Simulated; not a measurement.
Consider the ligand exchange at the Si–C bond: `CCC[SiH2]S` + `C[SeH]` → `C[Se][SiH2]S` + propane.

Calculated with an electronic-structure code (gas phase, PBE0-D4/def2-TZVP geometries, no zero-point term in ΔE). CCSD(T)/CBS is the MP2 limit (def2-TZVPP, def2-QZVPP) plus CCSD(T) − MP2 in def2-TZVPP, frozen cores. DFT in def2-TZVPP. B3LYP here is the variant with VWN-RPA as its local correlation; programs differ in this. For Se outer-core shells are correlated without core-valence functions, which leaves a few kJ/mol of doubt a bond. Scalar relativity is left out up to krypton. Each species was taken in one conformer, which may not be the lowest.

`CCC[SiH2]S`:

Z-matrix (Å, degrees):
```
C
C 1 1.520
H 1 1.093 2 111.0
H 1 1.093 2 110.9 3 119.5
H 1 1.093 2 111.5 3 -120.3
C 2 1.526 1 112.9 3 -60.1
H 2 1.096 1 109.4 3 62.3
H 2 1.096 1 109.2 3 178.1
Si 6 1.871 2 114.3 1 178.3
H 6 1.096 2 110.2 1 -59.5
H 6 1.098 2 110.1 1 57.5
S 9 2.144 6 112.9 2 60.3
H 9 1.485 6 111.2 2 176.6
H 9 1.489 6 109.7 2 -62.1
H 12 1.344 9 94.7 6 -67.9
```

`C[SeH]`:

```xyz
6

C     0.280   -0.240    0.403
Se   -1.121   -0.118   -0.946
H     1.262   -0.197   -0.061
H     0.150   -1.209    0.882
H     0.166    0.547    1.145
H    -0.737    1.217   -1.423
```

`C[Se][SiH2]S`:

Z-matrix (Å, degrees):
```
C
Se 1 1.957
H 1 1.088 2 109.7
H 1 1.088 2 106.5 3 -118.9
H 1 1.088 2 110.1 3 122.1
Si 2 2.261 1 97.0 3 -52.5
S 6 2.138 2 113.4 1 56.8
H 6 1.484 2 112.4 1 -59.3
H 6 1.483 2 105.0 1 -179.9
H 7 1.344 6 94.4 2 57.6
```

`CCC`:

Cartesian coordinates in Å:
```
C 1.024 -0.719 0.294
C 0.278 0.494 -0.237
C -1.230 0.354 -0.118
H 0.740 -1.624 -0.251
H 0.797 -0.888 1.351
H 2.106 -0.601 0.201
H 0.606 1.389 0.303
H 0.549 0.658 -1.286
H -1.749 1.234 -0.505
H -1.531 0.221 0.925
H -1.589 -0.516 -0.676
```

```csv
level,ΔE (kJ/mol),difference from CCSD(T)/CBS
PBE-D4,-76.1,-2.0
r2SCAN-D4,-75.6,-1.5
PBE0-D4,-75.8,-1.7
B3LYP-D4,-74.1,0.0
ωB97X-V,-69.9,4.2
ωB97M-V,-70.0,4.1
B2PLYP,-73.3,0.8
PBE,-75.6,-1.5
r2SCAN,-76.0,-1.9
PBE0,-75.4,-1.3
B3LYP,-72.7,1.4
HF/def2-TZVPP,-72.1,2.0
MP2/def2-TZVPP,-74.7,-0.6
SCS-MP2/def2-TZVPP,-72.1,2.0
CCSD/def2-TZVPP,-68.4,5.7
CCSD(T)/def2-TZVPP,-69.2,4.9
HF/def2-QZVPP,-71.3,2.8
MP2/def2-QZVPP,-77.2,-3.1
SCS-MP2/def2-QZVPP,-74.2,-0.1
HF/CBS(def2),-71.2,2.9
MP2/CBS(def2),-79.5,-5.4
CCSD/CBS(def2),-73.3,0.8
CCSD(T)/CBS,-74.1,0
```

Largest T1 diagnostic among the species: 0.010.

CCSD(T)/CBS has its own doubt, a few kJ/mol and more with outer-core shells, so smaller differences from it don't rank the levels.

Wall times of runs on species here (6 to 15 atoms): PBE0-D4/def2-TZVPP single point (4 runs), 1.5 to 4.3 s each on 2 to 4 threads, plus one NVIDIA H100 GPU for one of the runs; r2SCAN-D4/def2-TZVPP single point (4 runs), 2.6 to 6.5 s each on 2 to 4 threads, plus one NVIDIA H100 GPU for one of the runs; PBE0-D4/def2-TZVP relaxation (4 runs), 9.5 to 47 s each on 2 to 4 threads, plus one NVIDIA H100 GPU for one of the runs; PBE0-D4/def2-TZVP vibrational analysis (2 runs), 43 s to 1.7 min each on 2 threads. They ran on AMD EPYC 7R13 or Arm Neoverse V1 (where recorded). Some hosts and some GPUs were shared with other jobs. The program was a development build.
